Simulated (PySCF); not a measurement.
C2H8AlFO, neutral, multiplicity 1. Atoms are numbered in the order given.

```xyz
13

Al     0.1851     0.1825     0.0494
F      1.0847    -0.6797    -1.1244
C      0.8715     0.0807     1.8772
H      1.2113    -0.9377     2.1327
H      0.1161     0.3770     2.6260
H      1.7372     0.7521     2.0167
C     -0.8356     1.7108    -0.6474
H     -1.6799     1.9945     0.0070
H     -1.2422     1.5313    -1.6590
H     -0.1958     2.6077    -0.7264
O     -1.1978    -1.3068    -0.1217
H     -2.0250    -1.0264    -0.5433
H     -0.7225    -1.8477    -0.7806
```
Charge 0, spin multiplicity 1.

Geometry: B3LYP-D3(BJ)/def2-SVP. The structure was generated by enumeration; whether it is a known compound was not checked.

Level of theory: PBE/pcSseg-1 (PySCF).

GIAO shieldings, no solvent; atoms listed in one row are averaged. δ = σ(ref) − σ: ¹⁹F against CFCl3 (σ = 133.6 ppm); ¹³C against TMS (σ = 182.0 ppm); ¹H against TMS (σ = 31.49 ppm); ¹⁷O against H2O (σ = 334.3 ppm), references at their B3LYP-D3(BJ)/def2-TZVP geometries, non-relativistic.

| nucleus | atoms | count | δ (ppm) |
|---|---|---|---|
| ¹⁹F | F2 | 1 | -196.2 |
| ¹³C | C3, C7 | 2 | -11.8 |
| ¹H | H13 | 1 | 3.34 |
| ¹H | H12 | 1 | 2.80 |
| ¹H | H4, H5, H6 | 3 | -0.39 |
| ¹H | H8, H9, H10 | 3 | -0.53 |
| ¹⁷O | O11 | 1 | 55.9 |
